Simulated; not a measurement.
Program: an electronic-structure code.

The input (input.yaml):

```yaml
crystal:
  periodic: [false, false, false]
  atoms:
    - { symbol: W, position_ang: [0.004329, 0.010663, 0.049932] }
    - { symbol: F, position_ang: [-0.649975, -1.438525, 1.110708] }
    - { symbol: Cl, position_ang: [2.149305, 0.265143, 1.073826] }
    - { symbol: O, position_ang: [0.196275, 1.656562, -0.793092] }
    - { symbol: H, position_ang: [-0.050969, 2.538134, -1.163764] }
    - { symbol: O, position_ang: [-1.686742, 0.735447, 0.597748] }
    - { symbol: H, position_ang: [-2.321438, 0.033748, 0.859457] }
    - { symbol: Cl, position_ang: [1.032216, -1.810419, -0.960809] }
    - { symbol: H, position_ang: [-0.904703, -0.288574, -1.408659] }
magnetization:
  spin_polarized: true
  initial_magnetization: 1
basis:
  gaussian: { orbitals: def2-SVP }
hamiltonian:
  xc: pbe
md:
  timestep: 0.5
  n_steps: 25
  ensemble: nvt_langevin
  temperature: 100.0
  initial_velocities: maxwell_boltzmann
  seed: 894635
  friction: 0.01
```

Command:

```bash
$ dft run input.yaml --threads 4 --pin off --max-ram 5120MiB --backend cpu --events-out ev --progress --plain --runs-dir out
```

Task: Does this input run?

Result: The input was rejected before any iteration.

```
Error: a molecule whose nuclei and cores have a total charge of 76 cannot have a net charge of 0 together with 1 unpaired electrons
```

Run time: the PBE/def2-SVP dynamics run behind this (9 atoms in its input) lasted 0.03 s of wall time on 4 threads of Arm Neoverse V1. The host was shared with other jobs. The program was a development build.
